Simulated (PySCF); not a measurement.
Zn(Me)2 (C₂H₆Zn), SMILES [Zn]([CH3])[CH3]. Atoms are numbered in the order given.

```xyz
9

Zn     0.0000     0.0000     0.0000
C      0.0000     0.0000    -1.9565
H     -0.8963    -0.5025    -2.3574
H      0.8833    -0.5250    -2.3574
H      0.0130     1.0275    -2.3574
C      0.0000     0.0000     1.9565
H     -0.8963     0.5025     2.3574
H      0.8833     0.5250     2.3574
H      0.0130    -1.0275     2.3574
```

Geometry: B3LYP-D3(BJ)/def2-SVP. The isomer is the one that the SMILES or the coordinates give; other isomers of the formula were not compared.

All values below come from CAM-B3LYP/def2-TZVPD (PySCF).

ESP charges are fitted to the potential on shells at 1.4 to 2.0 van der Waals radii. Atomic charges (e):

```tsv
atom	ESP fit	IAO	meta-Löwdin
Zn1	0.76	1.17	1.06
C2	-0.96	-0.99	-0.85
H3	0.19	0.14	0.11
H4	0.19	0.14	0.11
H5	0.19	0.14	0.11
C6	-0.96	-0.99	-0.85
H7	0.19	0.14	0.11
H8	0.19	0.14	0.11
H9	0.19	0.14	0.11
```
